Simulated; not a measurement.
Question: Calculated with a radial shooting solver on a logarithmic mesh with Libxc functionals: scalar-relativistic Kohn-Sham, LDA (Slater exchange, Perdew-Wang correlation), spin-unpolarised, spherical densities, finite nucleus; Fermi nuclear charge, rms radius of each element as measured or else 0.836 A^(1/3) + 0.57 fm. Response by self-consistent Sternheimer equations with the Hartree and adiabatic LDA kernel, the relativistic mass of each level held fixed and spin-orbit coupling left out. For heavy and open-shell atoms this level of theory can miss by tens of per cent. Rank Ir, Pd+, Es3+, Cs2+, Au, La, Rh+ (NIST ground configurations) by static dipole polarisability, largest first.

Answer: La 184.4, Ir 44.64, Au 34.13, Rh+ 14.29, Pd+ 12.32, Cs2+ 11.71, Es3+ 7.280 bohr^3.

Run times: 7 timed runs behind this needed 0.59 to 4.5 s of wall time each (median 0.87 s), on one thread (processor not recorded).
